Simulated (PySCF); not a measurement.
## Rn (radon, neutral) across methods

[Xe] 4f14 5d10 6s2 6p5 6d1, one real determinant (an excited configuration). Computed with PySCF 2.14 in aug-cc-pVTZ-DK3 (9s8p6d3f, 84 functions), with the spin-free X2C one-electron Hamiltonian (Gaussian nucleus).

```json
{"method": "r2SCAN", "E (hartree)": "-23559.39", "mean ε 6p α (eV)": "-10.551", "mean ε 6p β (eV)": "-9.647", "mean ε 6d α (eV)": "0.458", "Σ⟨r²⟩ (bohr²)": "85.33", "⟨S²⟩": "2.003"}
{"method": "PBE", "E (hartree)": "-23559.62", "mean ε 6p α (eV)": "-10.111", "mean ε 6p β (eV)": "-9.303", "mean ε 6d α (eV)": "0.500", "Σ⟨r²⟩ (bohr²)": "85.47", "⟨S²⟩": "2.001"}
{"method": "LDA", "E (hartree)": "-23545.58", "mean ε 6p α (eV)": "-10.272", "mean ε 6p β (eV)": "-9.525", "mean ε 6d α (eV)": "0.549", "Σ⟨r²⟩ (bohr²)": "85.36", "⟨S²⟩": "2.001"}
{"method": "BHandHLYP", "E (hartree)": "-23559.13", "mean ε 6p α (eV)": "-12.512", "mean ε 6p β (eV)": "-11.591", "mean ε 6d α (eV)": "-0.311", "Σ⟨r²⟩ (bohr²)": "85.39", "⟨S²⟩": "2.002"}
{"method": "PBEsol", "E (hartree)": "-23552.88", "mean ε 6p α (eV)": "-10.153", "mean ε 6p β (eV)": "-9.346", "mean ε 6d α (eV)": "0.519", "Σ⟨r²⟩ (bohr²)": "85.36", "⟨S²⟩": "2.001"}
{"method": "PBE0", "E (hartree)": "-23559.23", "mean ε 6p α (eV)": "-11.446", "mean ε 6p β (eV)": "-10.518", "mean ε 6d α (eV)": "-0.019", "Σ⟨r²⟩ (bohr²)": "85.21", "⟨S²⟩": "2.002"}
```

Problem. Estimate the same row for UHF.

Solution. E (hartree) = -23552.79593; mean ε 6p α (eV) = -14.545; mean ε 6p β (eV) = -13.181; mean ε 6d α (eV) = -1.140; Σ⟨r²⟩ (bohr²) = 85.80; ⟨S²⟩ = 2.005.

⟨L²⟩ = 7.94 against 12 for a pure F term, so this real determinant mixes terms. Spin-orbit coupling, absent here, splits the open shell strongly. The outer electron is Rydberg-like, and this basis confines it to a smaller radius and binds it less than a complete one would.

The highest occupied level is positive at r2SCAN, PBE, LDA, PBEsol: only the finite basis holds that electron, which in a density functional comes from self-interaction.
